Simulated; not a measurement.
All-electron atom: Cm LIV in [Kr] 4d7. Method: Dirac Kohn-Sham, PBE, spin-unpolarised, spherical densities, point nucleus; open shells are shared between the two j in proportion to 2j + 1; computed with a radial shooting solver on a logarithmic mesh with Libxc functionals.

Spin-orbit splittings of the eigenvalues, e(l+1/2) - e(l-1/2), with zeta = 2 splitting/(2l+1) and mean radii in bohr:

| shell | occ. | splitting (eV) | zeta (eV) | <r> j=l-1/2 | <r> j=l+1/2 |
|---|---|---|---|---|---|
| 2p | 6 | 4747 | 3164 | 0.04252 | 0.05331 |
| 3p | 6 | 1130 | 753.5 | 0.1280 | 0.1466 |
| 3d | 10 | 224.5 | 89.81 | 0.1260 | 0.1314 |
| 4p | 6 | 364.3 | 242.8 | 0.2739 | 0.3022 |
| 4d | 7 | 72.24 | 28.90 | 0.2896 | 0.2971 |

Run time: the calculation behind this took 0.08 s of wall time on one thread (processor not recorded).
